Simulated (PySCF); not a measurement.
PySCF job for C2H7NOSe, SMILES CN([Se]O)C, PBE/def2-TZVP. Geometry optimised at PBE0-D3(BJ)/def2-SVP. Other conformers were not sampled.

```python
import numpy as np
from pyscf import gto, scf, dft, lo
from pyscf.data import radii
from pyscf.prop.polarizability import rks as pol

mol = gto.M(
    atom='''
    Se    0.65065372    0.46410394    0.34132292
    O    -0.47331550    1.84273437   -0.07741967
    H    -1.05362227    1.96502486    0.68478042
    N    -0.21025104   -1.01314892   -0.21128977
    C    -1.33552294   -1.49327636    0.55936731
    C    -0.31409242   -1.25664436   -1.63444748
    H    -2.28341249   -0.98081779    0.30039585
    H    -1.47863635   -2.57182789    0.37532778
    H    -1.14239452   -1.35031223    1.63125659
    H    -0.45253611   -2.33626123   -1.81561822
    H    -1.16453914   -0.72001650   -2.09733594
    H     0.60888762   -0.93563157   -2.13491892
    ''',
    basis='def2-TZVP',
    charge=0,
    spin=0,
    max_memory=1600,
    verbose=4,
)
mf = dft.RKS(mol, xc='pbe').density_fit(auxbasis='def2-universal-jkfit')
mf.grids.level = 3
mf.conv_tol = 1e-10
mf.max_cycle = 100
mf.kernel()
mf.analyze()

dm = mf.make_rdm1()
dma, dmb = (dm[0], dm[1]) if dm.ndim == 3 else (dm / 2, dm / 2)
S, Zs, sl = mol.intor('int1e_ovlp'), mol.atom_charges(), mol.aoslice_by_atom()[:, 2:]
def atom_sum(d, blocks=sl):
    return np.array([d[p0:p1].sum() for p0, p1 in blocks])
pop = {'Mulliken': (atom_sum(np.diag(dma @ S)), atom_sum(np.diag(dmb @ S)))}
for name, c in (('lowdin', lo.orth_ao(mol, 'lowdin', pre_orth_ao=None)), ('meta_lowdin', lo.orth_ao(mol, 'meta_lowdin'))):
    c = S @ c
    pop[name] = (atom_sum(np.diag(c.T @ dma @ c)), atom_sum(np.diag(c.T @ dmb @ c)))
orbo = mf.mo_coeff[:, mf.mo_occ > 0]
c = S @ lo.vec_lowdin(lo.iao.iao(mol, orbo), S)
ref = lo.iao.reference_mol(mol).aoslice_by_atom()[:, 2:]
pop['IAO'] = (atom_sum(np.diag(c.T @ dma @ c), ref), atom_sum(np.diag(c.T @ dmb @ c), ref))
for name, (a, b) in pop.items():
    print(name, 'charges', (Zs - a - b).round(4), 'spin', (a - b).round(4))
PS, RS = (dma + dmb) @ S, (dma - dmb) @ S
mayer = np.array([[(PS[a:b, c:d] * PS[c:d, a:b].T + RS[a:b, c:d] * RS[c:d, a:b].T).sum() for c, d in sl] for a, b in sl])
c = S @ lo.orth_ao(mol, 'lowdin', pre_orth_ao=None)
wa, wb = c.T @ dma @ c, c.T @ dmb @ c
wiberg = np.array([[2 * (wa[a:b, e:f]**2 + wb[a:b, e:f]**2).sum() for e, f in sl] for a, b in sl])
for i in range(mol.natm):
    for j in range(i):
        if max(mayer[i, j], wiberg[i, j]) > 0.1:
            print(f'bond order {mol.atom_symbol(j)}{j + 1}-{mol.atom_symbol(i)}{i + 1}: Mayer {mayer[i, j]:.3f}, Wiberg (Lowdin) {wiberg[i, j]:.3f}')
# multipoles about the centre of nuclear charge
Zn = np.array([gto.charge(mol.atom_pure_symbol(i)) for i in range(mol.natm)])
O = Zn @ mol.atom_coords() / Zn.sum()
R = mol.atom_coords() - O
with mol.with_common_orig(O):
    r, rr = mol.intor('int1e_r'), mol.intor('int1e_rr').reshape(3, 3, mol.nao, mol.nao)
dip = (Zs @ R - np.einsum('xij,ij->x', r, dma + dmb)) * 2.541746473
q2 = np.einsum('a,ax,ay->xy', Zs, R, R) - np.einsum('xyij,ij->xy', rr, dma + dmb)
quad = (1.5 * q2 - 0.5 * np.trace(q2) * np.eye(3)) * 1.3450342
print('dipole / D', dip.round(4), 'traceless quadrupole (Buckingham) / D A', quad.round(4))
# charges fitted to the electrostatic potential on shells of 1.4 to 2.0 van der Waals radii
rv = radii.VDW[Zn]
leb = dft.LebedevGrid.MakeAngularGrid(50)[:, :3]
pts = np.vstack([p for s in (1.4, 1.6, 1.8, 2.0) for i in range(mol.natm) for p in [mol.atom_coord(i) + s * rv[i] * leb]
                 for p in [p[(np.linalg.norm(p[:, None] - mol.atom_coords(), axis=2) >= s * rv - 1e-6).all(1)]]])
A = 1 / np.linalg.norm(pts[:, None] - mol.atom_coords(), axis=2)
V = A @ Zs - np.hstack([np.einsum('gij,ij->g', mol.intor('int1e_grids', grids=p), dma + dmb) for p in np.array_split(pts, 40)])
n = mol.natm
esp = np.linalg.solve(np.block([[A.T @ A, np.ones((n, 1))], [np.ones((1, n)), np.zeros((1, 1))]]), np.r_[A.T @ V, mol.charge])[:n]
print('ESP charges', esp.round(4))
p = pol.Polarizability(mf)
p.max_cycle_cphf = 60
try:
    alpha = p.polarizability()
except RuntimeError as err:
    print('polarisability failed:', err)
```

It prints:

```
PySCF version 2.14.0

[INPUT] verbose = 4
[INPUT] num. atoms = 12
[INPUT] num. electrons = 68
[INPUT] charge = 0
[INPUT] spin (= nelec alpha-beta = 2S) = 0
[INPUT] symmetry False subgroup None
[INPUT] Mole.unit = angstrom
[INPUT] Symbol           X                Y                Z      unit          X                Y                Z       unit  Magmom
[INPUT]  1 Se     0.650653720000   0.464103940000   0.341322920000 AA    1.229557332729   0.877029339932   0.645006838837 Bohr   0.0
[INPUT]  2 O     -0.473315500000   1.842734370000  -0.077419670000 AA   -0.894436665512   3.482263279623  -0.146301972954 Bohr   0.0
[INPUT]  3 H     -1.053622270000   1.965024860000   0.684780420000 AA   -1.991057529043   3.713358813362   1.294047449265 Bohr   0.0
[INPUT]  4 N     -0.210251040000  -1.013148920000  -0.211289770000 AA   -0.397316883005  -1.914573982199  -0.399279798222 Bohr   0.0
[INPUT]  5 C     -1.335522940000  -1.493276360000   0.559367310000 AA   -2.523772589674  -2.821883348687   1.057051018935 Bohr   0.0
[INPUT]  6 C     -0.314092420000  -1.256644360000  -1.634447480000 AA   -0.593548651602  -2.374713676379  -3.088658102186 Bohr   0.0
[INPUT]  7 H     -2.283412490000  -0.980817790000   0.300395850000 AA   -4.315024235511  -1.853477001201   0.567665885456 Bohr   0.0
[INPUT]  8 H     -1.478636350000  -2.571827890000   0.375327780000 AA   -2.794217739327  -4.860050351618   0.709266711141 Bohr   0.0
[INPUT]  9 H     -1.142394520000  -1.350312230000   1.631256590000 AA   -2.158812769004  -2.551720297351   3.082628193992 Bohr   0.0
[INPUT] 10 H     -0.452536110000  -2.336261230000  -1.815618220000 AA   -0.855169309376  -4.414893880140  -3.431021182570 Bohr   0.0
[INPUT] 11 H     -1.164539140000  -0.720016500000  -2.097335940000 AA   -2.200660035937  -1.360633990168  -3.963390517807 Bohr   0.0
[INPUT] 12 H      0.608887620000  -0.935631570000  -2.134918920000 AA    1.150630842438  -1.768087420797  -4.034412056952 Bohr   0.0

nuclear repulsion = 383.082110723598
number of shells = 88
number of NR pGTOs = 343
number of NR cGTOs = 214
basis = def2-TZVP
ecp = {}


[settings echo left out]
init E= -2610.80931702416
  HOMO = -0.235165380364777  LUMO = -0.0986550107244284  gap/eV = 3.71464
cycle= 1 E= -2611.23240724128  delta_E= -0.423  |g|= 0.975  |ddm|= 2.67
  HOMO = -0.0790745535151174  LUMO = 0.0105470103339197  gap/eV = 2.43873
cycle= 2 E= -2609.93819691698  delta_E= 1.29  |g|= 2.55  |ddm|= 2.85
  HOMO = -0.171111420435443  LUMO = -0.0477916944968726  gap/eV = 3.35570
cycle= 3 E= -2611.30598284197  delta_E= -1.37  |g|= 0.601  |ddm|= 2.66
  HOMO = -0.180749135343731  LUMO = -0.0475176896332428  gap/eV = 3.62541
cycle= 4 E= -2611.37489168013  delta_E= -0.0689  |g|= 0.294  |ddm|= 0.678
  HOMO = -0.194277390980191  LUMO = -0.0514921225523217  gap/eV = 3.88539
cycle= 5 E= -2611.39113760544  delta_E= -0.0162  |g|= 0.128  |ddm|= 0.286
  HOMO = -0.189204671593886  LUMO = -0.0494694422565195  gap/eV = 3.80239
cycle= 6 E= -2611.39464510356  delta_E= -0.00351  |g|= 0.0317  |ddm|= 0.0905
  HOMO = -0.188101354407459  LUMO = -0.0488644222881091  gap/eV = 3.78883
cycle= 7 E= -2611.39484872088  delta_E= -0.000204  |g|= 0.00843  |ddm|= 0.0209
  HOMO = -0.188749961594391  LUMO = -0.0495405304718804  gap/eV = 3.78808
cycle= 8 E= -2611.39486552594  delta_E= -1.68e-05  |g|= 0.00241  |ddm|= 0.00933
  HOMO = -0.188524065425007  LUMO = -0.0493852133850116  gap/eV = 3.78616
cycle= 9 E= -2611.3948668409  delta_E= -1.31e-06  |g|= 0.000463  |ddm|= 0.00271
  HOMO = -0.188571132029453  LUMO = -0.0494150425481421  gap/eV = 3.78663
cycle= 10 E= -2611.39486687689  delta_E= -3.6e-08  |g|= 0.000189  |ddm|= 0.000608
  HOMO = -0.188551814725252  LUMO = -0.049401753695979  gap/eV = 3.78647
cycle= 11 E= -2611.39486688567  delta_E= -8.78e-09  |g|= 4.51e-05  |ddm|= 0.000235
  HOMO = -0.188555549770266  LUMO = -0.0494052563478281  gap/eV = 3.78647
cycle= 12 E= -2611.39486688627  delta_E= -5.98e-10  |g|= 7.87e-06  |ddm|= 5.87e-05
  HOMO = -0.188554562280472  LUMO = -0.0494044890413077  gap/eV = 3.78647
cycle= 13 E= -2611.39486688628  delta_E= -1e-11  |g|= 6.75e-06  |ddm|= 1.17e-05
  HOMO = -0.18855511322905  LUMO = -0.0494049199862407  gap/eV = 3.78647
Extra cycle  E= -2611.39486688625  delta_E= 3.09e-11  |g|= 1.32e-05  |ddm|= 1.48e-05
converged SCF energy = -2611.39486688625
**** SCF Summaries ****
Total Energy =                       -2611.394866886249929
Nuclear Repulsion Energy =             383.082110723597509
One-electron Energy =                -4391.097204479093307
Two-electron Energy =                 1396.620226869246153
Two-electron Coulomb Energy =         1512.127410674402427
DFT Exchange-Correlation Energy =     -115.507183805156231
HOMO-LUMO gap [eV] =                     3.786469623087687
**** MO energy ****
MO #1   energy= -452.12429406255   occ= 2
MO #2   energy= -57.4329939316667  occ= 2
MO #3   energy= -51.5832707659797  occ= 2
MO #4   energy= -51.5816605455642  occ= 2
MO #5   energy= -51.5773700693912  occ= 2
[...]
pop of  1 O 1s            1.99993
pop of  1 O 2s            1.73711
pop of  1 O 3s            0.00551
pop of  1 O 4s            0.00115
pop of  1 O 5s            0.00011
pop of  1 O 2px           1.58343
pop of  1 O 2py           1.65380
pop of  1 O 2pz           1.65508
pop of  1 O 3px           0.00511
pop of  1 O 3py           0.00515
pop of  1 O 3pz           0.00409
pop of  1 O 4px           0.00030
pop of  1 O 4py           0.00055
pop of  1 O 4pz           0.00039
pop of  1 O 3dxy          0.00186
pop of  1 O 3dyz          0.00245
pop of  1 O 3dz^2         0.00339
pop of  1 O 3dxz          0.00370
pop of  1 O 3dx2-y2       0.00099
pop of  1 O 4dxy          0.00029
pop of  1 O 4dyz          0.00024
pop of  1 O 4dz^2         0.00025
pop of  1 O 4dxz          0.00019
pop of  1 O 4dx2-y2       0.00013
pop of  1 O 4f-3          0.00012
pop of  1 O 4f-2          0.00014
pop of  1 O 4f-1          0.00002
pop of  1 O 4f+0          0.00001
pop of  1 O 4f+1          0.00032
pop of  1 O 4f+2          0.00011
pop of  1 O 4f+3          0.00016
pop of  2 H 1s            0.64754
pop of  2 H 2s            0.00806
pop of  2 H 3s            0.00607
pop of  2 H 2px           0.00115
pop of  2 H 2py           0.00160
pop of  2 H 2pz           0.00121
pop of  3 N 1s            1.99990
pop of  3 N 2s            1.30395
pop of  3 N 3s            0.00276
pop of  3 N 4s            0.00146
pop of  3 N 5s            0.00010
pop of  3 N 2px           1.39716
pop of  3 N 2py           1.37586
pop of  3 N 2pz           1.16783
pop of  3 N 3px           0.00702
pop of  3 N 3py           0.00713
pop of  3 N 3pz           0.00217
pop of  3 N 4px           0.00037
pop of  3 N 4py           0.00104
pop of  3 N 4pz           0.00018
pop of  3 N 3dxy          0.00221
pop of  3 N 3dyz          0.00117
pop of  3 N 3dz^2         0.00152
pop of  3 N 3dxz          0.00101
pop of  3 N 3dx2-y2       0.00197
pop of  3 N 4dxy          0.00032
pop of  3 N 4dyz          0.00019
pop of  3 N 4dz^2         0.00008
pop of  3 N 4dxz          0.00012
pop of  3 N 4dx2-y2       0.00031
pop of  3 N 4f-3          0.00031
pop of  3 N 4f-2          0.00029
pop of  3 N 4f-1          0.00011
pop of  3 N 4f+0          0.00039
pop of  3 N 4f+1          0.00010
pop of  3 N 4f+2          0.00007
pop of  3 N 4f+3          0.00038
pop of  4 C 1s            1.99985
pop of  4 C 2s            1.03607
pop of  4 C 3s            0.00250
pop of  4 C 4s            0.00116
pop of  4 C 5s            0.00007
pop of  4 C 2px           0.99775
pop of  4 C 2py           1.11534
pop of  4 C 2pz           1.08188
pop of  4 C 3px           0.00391
pop of  4 C 3py           0.00316
pop of  4 C 3pz           0.00262
pop of  4 C 4px           0.00040
pop of  4 C 4py           0.00079
pop of  4 C 4pz           0.00034
pop of  4 C 3dxy          0.00141
pop of  4 C 3dyz          0.00110
pop of  4 C 3dz^2         0.00113
pop of  4 C 3dxz          0.00120
pop of  4 C 3dx2-y2       0.00220
pop of  4 C 4dxy          0.00012
pop of  4 C 4dyz          0.00005
pop of  4 C 4dz^2         0.00034
pop of  4 C 4dxz          0.00006
pop of  4 C 4dx2-y2       0.00020
pop of  4 C 4f-3          0.00078
pop of  4 C 4f-2          0.00004
pop of  4 C 4f-1          0.00014
pop of  4 C 4f+0          0.00072
pop of  4 C 4f+1          0.00027
pop of  4 C 4f+2          0.00005
pop of  4 C 4f+3          0.00008
pop of  5 C 1s            1.99985
pop of  5 C 2s            1.03633
pop of  5 C 3s            0.00258
pop of  5 C 4s            0.00102
pop of  5 C 5s            0.00006
pop of  5 C 2px           1.15333
pop of  5 C 2py           1.13473
pop of  5 C 2pz           0.90601
pop of  5 C 3px           0.00219
pop of  5 C 3py           0.00323
pop of  5 C 3pz           0.00438
pop of  5 C 4px           0.00023
pop of  5 C 4py           0.00070
pop of  5 C 4pz           0.00058
pop of  5 C 3dxy          0.00093
pop of  5 C 3dyz          0.00144
pop of  5 C 3dz^2         0.00179
pop of  5 C 3dxz          0.00160
pop of  5 C 3dx2-y2       0.00122
pop of  5 C 4dxy          0.00012
pop of  5 C 4dyz          0.00013
pop of  5 C 4dz^2         0.00011
pop of  5 C 4dxz          0.00024
pop of  5 C 4dx2-y2       0.00018
pop of  5 C 4f-3          0.00076
pop of  5 C 4f-2          0.00008
pop of  5 C 4f-1          0.00017
pop of  5 C 4f+0          0.00077
pop of  5 C 4f+1          0.00004
pop of  5 C 4f+2          0.00014
pop of  5 C 4f+3          0.00011
pop of  6 H 1s            0.89287
pop of  6 H 2s            0.00432
pop of  6 H 3s            0.00270
pop of  6 H 2px           0.00052
pop of  6 H 2py           0.00028
pop of  6 H 2pz           0.00016
pop of  7 H 1s            0.87519
pop of  7 H 2s            0.00382
pop of  7 H 3s            0.00259
pop of  7 H 2px           0.00010
pop of  7 H 2py           0.00063
pop of  7 H 2pz           0.00011
pop of  8 H 1s            0.86407
pop of  8 H 2s            0.00433
pop of  8 H 3s            0.00270
pop of  8 H 2px           0.00008
pop of  8 H 2py           0.00011
pop of  8 H 2pz           0.00062
pop of  9 H 1s            0.87747
pop of  9 H 2s            0.00374
pop of  9 H 3s            0.00255
pop of  9 H 2px           0.00008
pop of  9 H 2py           0.00063
pop of  9 H 2pz           0.00013
pop of  10 H 1s           0.88679
pop of  10 H 2s           0.00431
pop of  10 H 3s           0.00274
pop of  10 H 2px          0.00043
pop of  10 H 2py          0.00029
pop of  10 H 2pz          0.00023
pop of  11 H 1s           0.86012
pop of  11 H 2s           0.00427
pop of  11 H 3s           0.00273
pop of  11 H 2px          0.00044
pop of  11 H 2py          0.00014
pop of  11 H 2pz          0.00022
 [note: PySCF takes these on meta-Lowdin orbitals]
 ** Mulliken atomic charges  **
charge of    0Se =      0.42252
charge of    1O =     -0.66608
charge of    2H =      0.33436
charge of    3N =     -0.27750
charge of    4C =     -0.25575
charge of    5C =     -0.25506
charge of    6H =      0.09915
charge of    7H =      0.11757
charge of    8H =      0.12809
charge of    9H =      0.11541
charge of   10H =      0.10521
charge of   11H =      0.13207
Dipole moment(X, Y, Z, Debye): -1.42717, -1.45482,  0.62413
Mulliken charges [ 0.144  -0.48    0.3067 -0.1496 -0.3011 -0.2642  0.1145  0.1214  0.1359
  0.1176  0.1175  0.1373] spin [0. 0. 0. 0. 0. 0. 0. 0. 0. 0. 0. 0.]
lowdin charges [ 0.3324 -0.3023  0.1374 -0.1305 -0.3702 -0.3624  0.1083  0.1191  0.1183
  0.1176  0.1117  0.1207] spin [0. 0. 0. 0. 0. 0. 0. 0. 0. 0. 0. 0.]
meta_lowdin charges [ 0.4225 -0.6661  0.3344 -0.2775 -0.2557 -0.2551  0.0991  0.1176  0.1281
  0.1154  0.1052  0.1321] spin [0. 0. 0. 0. 0. 0. 0. 0. 0. 0. 0. 0.]
IAO charges [ 0.4743 -0.7045  0.3552 -0.3393 -0.3258 -0.3257  0.1254  0.1456  0.158
  0.1432  0.1317  0.162 ] spin [0. 0. 0. 0. 0. 0. 0. 0. 0. 0. 0. 0.]
bond order Se1-O2: Mayer 0.966, Wiberg (Lowdin) 1.511
bond order Se1-H3: Mayer 0.014, Wiberg (Lowdin) 0.102
bond order O2-H3: Mayer 0.899, Wiberg (Lowdin) 1.079
bond order Se1-N4: Mayer 1.197, Wiberg (Lowdin) 1.564
bond order O2-N4: Mayer 0.036, Wiberg (Lowdin) 0.116
bond order Se1-C5: Mayer 0.010, Wiberg (Lowdin) 0.207
bond order N4-C5: Mayer 0.968, Wiberg (Lowdin) 1.364
bond order Se1-C6: Mayer -0.009, Wiberg (Lowdin) 0.205
bond order N4-C6: Mayer 0.969, Wiberg (Lowdin) 1.358
bond order C5-C6: Mayer 0.007, Wiberg (Lowdin) 0.187
bond order C5-H7: Mayer 0.957, Wiberg (Lowdin) 0.919
bond order C5-H8: Mayer 0.955, Wiberg (Lowdin) 0.909
bond order C5-H9: Mayer 0.960, Wiberg (Lowdin) 0.913
bond order C6-H10: Mayer 0.954, Wiberg (Lowdin) 0.910
bond order C6-H11: Mayer 0.957, Wiberg (Lowdin) 0.918
bond order C6-H12: Mayer 0.961, Wiberg (Lowdin) 0.912
dipole / D [-1.4272 -1.4548  0.6241] traceless quadrupole (Buckingham) / D A [[ 1.1669  0.0776 -2.0899]
 [ 0.0776 -1.6619  5.2597]
 [-2.0899  5.2597  0.495 ]]
ESP charges [ 0.0085 -0.4583  0.3637  0.0592 -0.4139 -0.3861  0.1446  0.1531  0.1138
  0.13    0.1455  0.1401]
Isotropic polarizability 66.2989514519
Polarizability anisotropy 13.0483649896
```

Self-consistency was reached.

Cost: about 70 core-seconds (a rough figure).
